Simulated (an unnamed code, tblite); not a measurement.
Removing and adding an electron: TiCp2Me(OMe) (C₁₂H₁₆OTi). Charge 0, multiplicity 1. Geometry: r2SCAN-D4/def2-SVP. The unnamed code, gas phase; energy differences of separate SCF runs; the oxidised species was run as a doublet alone; the reduced species was run as a doublet alone.

```xyz
30

Ti    0.032    0.113   -0.042
C     2.084   -1.133    0.089
C     1.061   -2.062   -0.206
C     0.178   -2.112    0.907
C     0.655   -1.212    1.885
C     1.820   -0.586    1.378
H     2.921   -0.873   -0.557
H     0.966   -2.642   -1.123
H    -0.732   -2.709    0.971
H     0.177   -0.984    2.838
H     2.423    0.154    1.903
C    -0.571    2.287   -0.891
C     0.105    1.622   -1.943
C     1.450    1.418   -1.543
C     1.601    1.954   -0.239
C     0.350    2.485    0.167
H    -1.634    2.524   -0.862
H    -0.327    1.326   -2.897
H     2.224    0.929   -2.135
H     2.520    1.962    0.347
H     0.123    2.927    1.138
C    -1.103   -0.875   -1.603
H    -1.917   -0.193   -1.899
H    -1.555   -1.789   -1.184
H    -0.534   -1.154   -2.506
O    -1.493    0.368    0.922
C    -2.484   -0.293    1.622
H    -3.190   -0.790    0.926
H    -3.068    0.416    2.240
H    -2.083   -1.076    2.299
```

The xTB rows come from tblite. Single mean-field runs in def2-TZVP are fitted with def2-universal-jkfit.

```csv
level,−HOMO (eV),vertical IE (eV),−LUMO (eV),vertical EA (eV),HOMO–LUMO gap (eV),IE − EA (eV),remarks
GFN1-xTB,10.80,13.10,9.01,6.52,1.79,6.58,–
GFN2-xTB,9.50,11.87,7.43,4.87,2.06,7.00,–
PBE-D4/def2-TZVP,5.19,7.47,2.19,-0.10,3.00,7.56,HOMO above zero (-1 doublet)
PBE0-D4/def2-TZVP,6.19,7.69,1.12,0.12,5.07,7.56,"HOMO above zero (-1 doublet), restricted SCF unstable in HF (singlet)"
```

Relaxing the reduced species (r2SCAN-D4/def2-SVP) changes its energy by -0.42 eV at PBE-D4/def2-TZVP, so the adiabatic electron affinity to this nearest minimum is 0.33 eV. At PBE0-D4/def2-TZVP it is 0.52 eV. The highest occupied level of the relaxed charge -1 doublet lies above zero (up to 1.81 eV). By energy differences its removal costs 0.33 eV (each at its own geometry, to the charge 0 singlet, at PBE-D4/def2-TZVP); self-interaction error and the lack of diffuse functions both raise the level.  Run but left out: PBE-QIDH/def2-TZVP (singlet: restricted singlet, unstable in another Hartree–Fock run and untested here).   A HOMO above zero means that the electron is unbound at that level or that self-interaction error raises the level; the energy of removing that electron tells which. Raw xTB energy differences between charge states are shifted by several eV; the methods need an empirical correction for them. Sets without diffuse functions give affinities that are too small. A negative affinity means that the extra electron isn't bound; its size then hangs on the basis.

Wall time of the runs with 30 atoms in the input: PBE-D4/def2-TZVP single point in the unnamed code (4 runs), 7 to 16 s each on one NVIDIA H100 GPU, with 2 threads; PBE0-D4/def2-TZVP single point in the unnamed code (3 runs), 6 to 14 s each on one NVIDIA H100 GPU, with 2 threads. They ran on 2 threads of AMD EPYC 7R13, plus one NVIDIA H100 GPU. Each time covers all that its run computed. The hosts and some GPUs were shared, so the times are rough. The unnamed code was a development build.
